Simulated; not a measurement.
Results of a calculation; reference values are marked as such.
Q: The mean radii <r> (bohr) of the occupied orbitals of an atom or ion are listed with their occupations. Level of theory: scalar-relativistic Kohn-Sham, PW91, spin-polarised, spherical densities, finite nucleus; Fermi nuclear charge, rms radius of each element as measured or else 0.836 A^(1/3) + 0.57 fm (a radial shooting solver on a logarithmic mesh with Libxc functionals).

orbital  occ.       <r>
1s up       1  0.008966
1s down     1  0.008966
2s up       1   0.03774
2s down     1   0.03774
2p up       3   0.03920
2p down     3   0.03920
3s up       1   0.09922
3s down     1   0.09922
3p up       3    0.1105
3p down     3    0.1105
3d up       5    0.1026
3d down     5    0.1026
4s up       1    0.2115
4s down     1    0.2115
4p up       3    0.2416
4p down     3    0.2416
4d up       5    0.2499
4d down     5    0.2499
4f up       7    0.2361
4f down     7    0.2361
5s up       1    0.4141
5s down     1    0.4141
5p up       3    0.4853
5p down     3    0.4853
5d up       5    0.5439
5d down     5    0.5439
6s up       1    0.8214
6s down     1    0.8214
5f up       7    0.6251
5f down     7    0.6250
6p up       3     1.024
6p down     3     1.024
6d up       5     1.351
6d down     5     1.347
7s up       1     1.873
7s down     1     1.866
7p up       3     2.843
7p down     2     2.863

Name the element and its charge. Open shells, if any, are filled with parallel spins first.

A: Z = 117, tennessine, charge 0: Ts in [Rn] 5f14 6d10 7s2 7p5. The 1s radius gives Z: for a bare nucleus <r> = (2 gamma + 1)/(2Z) with gamma = sqrt(1 - (Z/c)^2), 0.008723 bohr for Z = 117, and screening makes it slightly larger (0.008966 here). The occupations add up to 117, and the charge is Z minus that.

The calculation behind this took 0.51 s (wall time) on one thread (processor not recorded).
